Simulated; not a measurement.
Rf VII, configuration [Rn] 5f12.

Calculated with a radial shooting solver on a logarithmic mesh with Libxc functionals: scalar-relativistic Kohn-Sham, r2SCAN, spin-polarised, spherical densities, finite nucleus; open shells are filled with parallel spins first (spin-orbit coupling, left out, can overturn this in heavy ions); meta-GGA in the generalised Kohn-Sham scheme; Fermi nuclear charge, rms radius 5.95 fm (estimated from 0.836 A^(1/3) + 0.57 fm).

Energy parts (eV):
total: -1046477.48
kinetic: 1309040.49
electron-nucleus: -2713200.96
Hartree: 373726.81
exchange-correlation: -16043.81

Orbitals (lengths in bohr, moments of r in powers of bohr; r(max) is where P^2 peaks):
1s down: occ. 1; eigenvalue (eV) -157890.6; r(max) 0.006350; <r^4> 9.869e-08
1s up: occ. 1; eigenvalue (eV) -157890.6; r(max) 0.006350; <r^4> 9.869e-08
2s up: occ. 1; eigenvalue (eV) -31134.81; r(max) 0.03946; <r^4> 0.00001262
2s down: occ. 1; eigenvalue (eV) -31134.81; r(max) 0.03946; <r^4> 0.00001262
2p up: occ. 3; eigenvalue (eV) -24546.83; r(max) 0.03520; <r^4> 0.00001339
2p down: occ. 3; eigenvalue (eV) -24546.82; r(max) 0.03520; <r^4> 0.00001339
3s up: occ. 1; eigenvalue (eV) -8238.553; r(max) 0.1129; <r^4> 0.0004442
3s down: occ. 1; eigenvalue (eV) -8237.994; r(max) 0.1129; <r^4> 0.0004441
3p up: occ. 3; eigenvalue (eV) -6453.794; r(max) 0.1190; <r^4> 0.0005950
3p down: occ. 3; eigenvalue (eV) -6453.183; r(max) 0.1190; <r^4> 0.0005949
3d up: occ. 5; eigenvalue (eV) -5190.335; r(max) 0.09809; <r^4> 0.0004709
3d down: occ. 5; eigenvalue (eV) -5189.861; r(max) 0.09809; <r^4> 0.0004708
4s up: occ. 1; eigenvalue (eV) -2314.760; r(max) 0.2502; <r^4> 0.008458
4s down: occ. 1; eigenvalue (eV) -2314.510; r(max) 0.2502; <r^4> 0.008460
4p up: occ. 3; eigenvalue (eV) -1733.611; r(max) 0.2736; <r^4> 0.01269
4p down: occ. 3; eigenvalue (eV) -1733.475; r(max) 0.2737; <r^4> 0.01269
4d up: occ. 5; eigenvalue (eV) -1249.704; r(max) 0.2762; <r^4> 0.01554
4d down: occ. 5; eigenvalue (eV) -1249.514; r(max) 0.2762; <r^4> 0.01553
4f up: occ. 7; eigenvalue (eV) -774.1498; r(max) 0.2353; <r^4> 0.01514
4f down: occ. 7; eigenvalue (eV) -773.6975; r(max) 0.2353; <r^4> 0.01512
5s up: occ. 1; eigenvalue (eV) -612.3542; r(max) 0.5064; <r^4> 0.1336
5s down: occ. 1; eigenvalue (eV) -610.9599; r(max) 0.5060; <r^4> 0.1331
5p up: occ. 3; eigenvalue (eV) -424.7778; r(max) 0.5698; <r^4> 0.2297
5p down: occ. 3; eigenvalue (eV) -422.9057; r(max) 0.5693; <r^4> 0.2291
5d up: occ. 5; eigenvalue (eV) -254.7125; r(max) 0.6306; <r^4> 0.4175
5d down: occ. 5; eigenvalue (eV) -252.6114; r(max) 0.6299; <r^4> 0.4182
6s up: occ. 1; eigenvalue (eV) -154.9737; r(max) 1.035; <r^4> 2.627
6s down: occ. 1; eigenvalue (eV) -153.6073; r(max) 1.037; <r^4> 2.672
6p up: occ. 3; eigenvalue (eV) -106.1577; r(max) 1.236; <r^4> 5.728
6p down: occ. 3; eigenvalue (eV) -105.3287; r(max) 1.240; <r^4> 5.835
5f up: occ. 7; eigenvalue (eV) -97.0660; r(max) 0.7300; <r^4> 1.439
5f down: occ. 5; eigenvalue (eV) -95.1136; r(max) 0.7303; <r^4> 1.483

The highest occupied level is 5f down at -95.114 eV. The density falls to 0.001 e/bohr^3 at r = 2.82 bohr. The spin density at the nucleus is -6.33 e/bohr^3 (1s 0.05, 2s -1.82, 3s -30.59, 4s 38.62, 5s -90.03, 6s 77.42). The electron density at the nucleus is 1.95e+07 e/bohr^3 (large components only). Summed over all electrons, <r^2> = 37.56 bohr^2, which gives a Langevin (diamagnetic) susceptibility term of -29.8 x 10^-6 cm^3/mol.

Run time: the run behind this took 0.37 s of wall time on one thread (processor not recorded).
